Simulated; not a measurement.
One change: `C[N](C)[Cd][SH]` becomes `CN(C)[Si]O`.

PBE0-D4/def2-TZVP geometries, multiplicity 1. Each molecule was computed in one conformer, which needn't be the lowest.

Elements past krypton have def2 core potentials.

```tsv
property	`C[N](C)[Cd][SH]`
HOMO energy (ωB97M-V/def2-TZVPP) / eV	-8.06
LUMO energy (PBE0/def2-TZVPP) / eV	-0.96
HOMO–LUMO gap (PBE/def2-TZVPP) / eV	2.81
HOMO–LUMO gap (PBE0/def2-TZVPP) / eV	4.83
HOMO energy (PBE0/def2-TZVPP) / eV	-5.79
HOMO energy (PBE/def2-TZVPP) / eV	-4.61
```

(1) What does the change do to each property? (An estimate is asked.)

## Answers

(1) The program gave:
```csv
property,`CN(C)[Si]O`,shift
HOMO energy (ωB97M-V/def2-TZVPP) / eV,-8.80,-0.74
LUMO energy (PBE0/def2-TZVPP) / eV,-0.65,0.31
HOMO–LUMO gap (PBE/def2-TZVPP) / eV,4.11,1.30
HOMO–LUMO gap (PBE0/def2-TZVPP) / eV,5.99,1.16
HOMO energy (PBE0/def2-TZVPP) / eV,-6.64,-0.85
HOMO energy (PBE/def2-TZVPP) / eV,-5.55,-0.94
```

With PBE0 the HOMO falls by 0.85 eV and the LUMO rises by 0.31 eV, so the gap widens by about 1.16 eV. PBE moves the HOMO by -0.94 eV and ωB97M-V by -0.74 eV.

Positive LUMOs are unbound, so they and the gaps depend on the basis.

Wall times of runs on species here (12 atoms): PBE0-D4/def2-TZVPP single point (2 runs), 1.6 to 3.3 s each on 2 to 4 threads, plus one NVIDIA H100 GPU for one of the runs; PBE0-D4/def2-TZVP vibrational analysis, 86 s on 4 threads. They ran on AMD EPYC 7R13 or Intel Xeon 6975P-C. The hosts and some GPUs were shared with other jobs. The program was a development build.
